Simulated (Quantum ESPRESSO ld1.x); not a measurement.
The numbers below are computed, except where a source is named.
Task: Species: the uranium ion U5+. Configuration: [Rn] 5f1. Code: ld1.x of Quantum ESPRESSO 7.5. Model: scalar-relativistic Kohn-Sham, LDA (Slater exchange, Perdew-Zunger correlation), spin-polarised, spherical densities, point nucleus; open shells are filled with parallel spins first. Some entries of the table are withheld. Estimate them.

| orbital | occ. | eigenvalue (hartree) | <r> (bohr) | <r^2> (bohr^2) |
|---|---|---|---|---|
| 1s down | 1 | -4265.89 | 0.01364 | 0.0002615 |
| 1s up | 1 | -4265.89 | 0.01364 | 0.0002615 |
| 2s up | 1 | -799.361 | 0.05730 | 0.003909 |
| 2s down | 1 | -799.361 | 0.05730 | 0.003909 |
| 2p up | 3 | -664.255 | 0.05341 | 0.003498 |
| 2p down | 3 | -664.255 | 0.05341 | 0.003498 |
| 3s up | 1 | -203.396 | 0.1479 | 0.02505 |
| 3s down | 1 | -203.393 | 0.1479 | 0.02505 |
| 3p up | 3 | -165.918 | 0.1522 | 0.02688 |
| 3p down | 3 | -165.914 | 0.1522 | 0.02688 |
| 3d up | 5 | -133.470 | 0.1384 | 0.02237 |
| 3d down | 5 | -133.467 | 0.1384 | 0.02237 |
| 4s up | 1 | -53.3629 | 0.3203 | 0.1157 |
| 4s down | 1 | -53.3600 | 0.3203 | 0.1157 |
| 4p up | 3 | -41.1233 | 0.3452 | 0.1352 |
| 4p down | 3 | -41.1206 | 0.3452 | 0.1352 |
| 4d up | 5 | -28.8393 | 0.3582 | 0.1476 |
| 4d down | 5 | -28.8364 | 0.3582 | 0.1476 |
| 4f up | 7 | -15.8129 | 0.3545 | 0.1472 |
| 4f down | 7 | -15.8088 | 0.3545 | 0.1471 |
| 5s up | 1 | -13.4908 | 0.6656 | 0.4950 |
| 5s down | 1 | -13.4774 | 0.6653 | 0.4946 |
| 5p up | 3 | -9.68695 | 0.7490 | 0.6292 |
| 5p down | 3 | -9.66985 | 0.7486 | 0.6285 |
| 5d up | 5 | -5.68742 | 0.8753 | 0.8685 |
| 5d down | 5 | -5.66668 | 0.8748 | 0.8676 |
| 6s up | 1 | -3.65998 | 1.415 | 2.226 |
| 6s down | 1 | -3.63964 | 1.417 | 2.232 |
| 6p up | 3 | -2.65153 | (1) | 3.123 |
| 6p down | 3 | -2.63569 | (2) | 3.138 |
| 5f up | 1 | -2.04799 | 1.258 | 1.858 |
| 5f down | 0 | -2.02657 | 1.262 | 1.870 |
| 6d up | 0 | -1.63163 | 2.178 | 5.299 |
| 6d down | 0 | -1.62244 | 2.186 | 5.337 |
| 7s up | 0 | -1.46617 | 2.824 | 8.823 |
| 7s down | 0 | -1.46103 | 2.831 | 8.866 |

Result: 
(1) 6p up <r> (bohr): 1.675
(2) 6p down <r> (bohr): 1.679

The calculation behind this needed 0.94 s of wall time on one thread (processor not recorded).
